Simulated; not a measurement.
Q: The mean radii <r> (bohr) of the occupied orbitals of an atom or ion are listed with their occupations. Calculated with a radial shooting solver on a logarithmic mesh with Libxc functionals: scalar-relativistic Kohn-Sham, BP86, spin-polarised, spherical densities, point nucleus.

| orbital | occ. | <r> |
|---|---|---|
| 1s down | 1 | 0.01320 |
| 1s up | 1 | 0.01320 |
| 2s up | 1 | 0.05541 |
| 2s down | 1 | 0.05541 |
| 2p up | 3 | 0.05199 |
| 2p down | 3 | 0.05199 |
| 3s up | 1 | 0.1430 |
| 3s down | 1 | 0.1430 |
| 3p up | 3 | 0.1479 |
| 3p down | 3 | 0.1479 |
| 3d up | 5 | 0.1347 |
| 3d down | 5 | 0.1347 |
| 4s up | 1 | 0.3091 |
| 4s down | 1 | 0.3091 |
| 4p up | 3 | 0.3340 |
| 4p down | 3 | 0.3340 |
| 4d up | 5 | 0.3462 |
| 4d down | 5 | 0.3462 |
| 4f up | 7 | 0.3405 |
| 4f down | 7 | 0.3404 |
| 5s up | 1 | 0.6393 |
| 5s down | 1 | 0.6380 |
| 5p up | 3 | 0.7212 |
| 5p down | 3 | 0.7193 |
| 5d up | 5 | 0.8425 |
| 5d down | 5 | 0.8400 |
| 6s up | 1 | 1.400 |
| 6s down | 1 | 1.407 |
| 6p up | 3 | 1.727 |
| 6p down | 3 | 1.745 |
| 5f up | 5 | 1.308 |
| 6d up | 1 | 2.609 |

Name the element and its charge. Open shells, if any, are filled with parallel spins first.

A: Z = 94, plutonium, charge +2: Pu2+ in [Rn] 5f5 6d1. The 1s radius gives Z: for a bare nucleus <r> = (2 gamma + 1)/(2Z) with gamma = sqrt(1 - (Z/c)^2), 0.01306 bohr for Z = 94, and screening makes it slightly larger (0.01320 here). The occupations add up to 92, and the charge is Z minus that.

Run time: the run behind this took 0.4 s on one thread of AMD EPYC 7R43. The host was shared, so the time is rough.
